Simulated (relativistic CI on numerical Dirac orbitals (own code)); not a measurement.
**What each ingredient does to the levels of Hs72+**

Base calculation: Dirac-Coulomb-Breit CI, separate exchange-only KLI orbitals for each configuration, model QED (radiative potential, 1s self-energy scaled to tabulated hydrogen-like ionisation energies), unscaled Slater integrals.

CI space (outside the closed core [Ar] 3d10): 4s2 4p6, 4s2 4p5 4d, 4s2 4p5 4f, 4s 4p6 4d, 4s 4p6 4f, 4s2 4p5 5s, 4p6 4d 4f, 4s2 4p5 5p, 4s2 4p5 5d, 4s 4p6 5s, 4s2 4p5 5f, 4s2 4p5 5g, 4s 4p6 5p, 4p6 4f 5s, 4s 4p6 5d, 4s2 4p5 6s, 4s2 4p5 6p, 4s 4p6 5f, 4s 4p6 5g, 4s2 4p5 6d, 4s2 4p5 6f, 4p6 4d2, 4p5 4d3, 4p5 4d2 4f, 4p5 4d2 5s, 4p5 4d2 5p, 4p6 4f2, 4p5 4d 4f2, 4p5 4f3, 4p5 4f2 5s, 4p5 4f2 5p, 4p6 4d 5s, 4p5 4d 4f 5s, 4p5 4d 5s2, 4p5 4d 5s 5p. Double excitations out of closed p, d and f shells are left out; levels of such configurations are missing from the list, as are those of other unlisted configurations, and high levels can miss mixing partners. These lack a partner that the ground configuration has and come out too high: 4s2 4p5 5d, 4s2 4p5 5f, 4s2 4p5 5g, 4s2 4p5 6s, 4s2 4p5 6p.

The lowest level and the first level of each name with at least 55 % of one term (blank where a level has no safe partner in the second run):

```tsv
Level	Base (eV)	Shift (eV)
4s2 4p6 1S_0	0.00	0.00
4s2 4p5 4d 3P°_0	275.96	-26.25
4s2 4p5 4d 3P°_1	286.68	-36.98
4s2 4p5 4d 3F°_4	420.34	-164.48
4s2 4p5 4d 3D°_3	433.78	-164.68
4s2 4p5 4d 1P°_1	464.18	
4s2 4p5 4f 3D_1	751.70	-166.40
4s2 4p5 4f 3G_5	800.53	-214.15
4s2 4p5 4f 3F_4	812.35	
4s2 4p5 4f 1D_2	812.90	
4s2 4p5 4d 3F°_2	1033.23	
4s 4p6 4d 3D_1	1263.72	-833.52
4s 4p6 4d 3D_2	1269.99	-839.79
4s 4p6 4d 3D_3	1399.18	-968.98
```

At this charge energies of transitions that change n are usually good to better than 1 %, and those within a shell (Δn = 0) to a few per cent.

One thing was changed in a second run, which moved the levels as shown. Which?
A. configuration mixing switched off
B. QED terms removed
C. Breit term removed
D. non-relativistic limit

D. Non-relativistic limit. Without relativity the fine structure collapses and s electrons lose their extra binding.

LS names give the leading component of a level, which can be under half, so a name can repeat, a term be missing and a line seem to break the LS rules.

Of two timed runs behind this, the shorter needed 3.3 s of wall time and the longer 8.5 s, on one thread of AMD EPYC 7R43 (Zen 3). The hosts were shared with other jobs, which can slow a run.
